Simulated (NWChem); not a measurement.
```csv
,SMILES,formula,geometry optimised at
A,[F][Zn][F],ZnF2,PBE0/def2-SVP
B,C[O][In]([Cl])[Cl],CH3Cl2InO,PBE0/def2-SVP
C,[F][Zn][I],ZnIF,PBE0/def2-SVP
D,C[O][Sb]([Cl])[Cl],CH3Cl2OSb,PBE0/def2-SVP
```

**Question.** Rank by static isotropic polarisability, lowest first, as NWChem gives it at PBE0/def2-SVPD; def2 core potentials past Kr. Flexible species stand in one conformer each, which need not be the lowest.

**Answer.** A (19.7 bohr³), C (56.2 bohr³), B (80.4 bohr³), D (85.7 bohr³)
